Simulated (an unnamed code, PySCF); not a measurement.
Reaction 3 R1 + R2 → P1 + P2 + 2 P3, each structure at its B3LYP-D3(BJ)/def2-TZVP stationary point, reached from a drawn start (curvature not checked).
R1: H2 (SMILES [H][H]), charge 0, multiplicity 1.
P1, HCl (SMILES Cl) (charge 0, multiplicity 1, Z-matrix in Å and degrees):
```
Cl
H 1 1.2820
```
P2: NH3 (SMILES N), charge 0, multiplicity 1.
P3: SiH4 (SMILES [SiH4]), charge 0, multiplicity 1.
R2: ClH6NSi2 (SMILES [SiH3]N[SiH2]Cl), charge 0, multiplicity 1.

P less R. No zero-point or thermal terms. One arrangement of each flexible species, with no search for the lowest.

Frozen-core correlation throughout. CBS(a, b) extrapolates the correlation energy as X⁻³ and adds the Hartree–Fock energy of set b.

The values were computed with the unnamed code (Gaussian orbitals); PySCF for the D3/D4 terms. No computed number here is a measurement.

Problem. What is the computed reaction energy (MP2/CBS(cc-pV(T+d)Z, cc-pV(Q+d)Z) + ΔCCSD(T)/cc-pV(T+d)Z)?

Solution. 35.8 kcal/mol

Problem. What is the computed reaction energy (BHLYP-D3(BJ)/def2-TZVPP)?

Solution. 34.2 kcal/mol

Problem. What is the computed reaction energy (B3LYP/def2-TZVPP)?

Solution. 28.8 kcal/mol

The unnamed code is a first-principles code.
